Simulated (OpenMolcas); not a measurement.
**Ionisation energies of actinium**

| Property | Result |
| --- | --- |
| Program | OpenMolcas 26.06 |
| Basis | ANO-RCC-VQZP [10s9p7d5f3g2h] |
| Scalar Hamiltonian | DKH2, point nucleus |
| Spin-orbit coupling | RASSI with atomic mean-field integrals over the reference wave functions, term energies averaged over their components |

Active shells in each charge state: the valence d, s shells, with orbitals averaged over the low states. Where CASPT2's correlated closed shells are named, they are those of the first ion.

A. CASSCF
B. SS-CASPT2, IPEA 0.25 Eh, imaginary shift 0.1 Eh (closed shells correlated: 6s 6p)
C. SS-CASPT2, IPEA 0.25 Eh, imaginary shift 0.1 Eh (closed shells correlated: 5d 6s 6p)
D. SS-CASPT2, IPEA 0 Eh, imaginary shift 0.1 Eh (closed shells correlated: 6s 6p)

Energies in eV between the lowest computed levels, named as in B; reference values from the NIST Atomic Spectra Database with their kind.

```
            From              To       A       B       C       D  Spin-orbit share in B                Reference
Ac 6d 7s2 2D 3/2     Ac+ 7s2 1S0   4.602   5.342   5.328   5.480                 +0.161         5.380 (measured)
     Ac+ 7s2 1S0  Ac2+ 7s 2S 1/2  10.824  11.606  11.698  11.636                 +0.000  11.750 (semi-empirical)
```

Error against the reference values, in %:

```
From       Reference      A     B     C     D
  Ac        measured  -14.5  -0.7  -1.0  +1.9
 Ac+  semi-empirical   -7.9  -1.2  -0.4  -1.0
```

Absolute error against the one measured value: A 0.78 eV, B 0.04 eV, C 0.05 eV, D 0.10 eV. B lies closest.

The lowest level within the active space need not be the ion's true ground level.

The OpenMolcas run behind this took 5.3 min on one thread (processor not recorded).
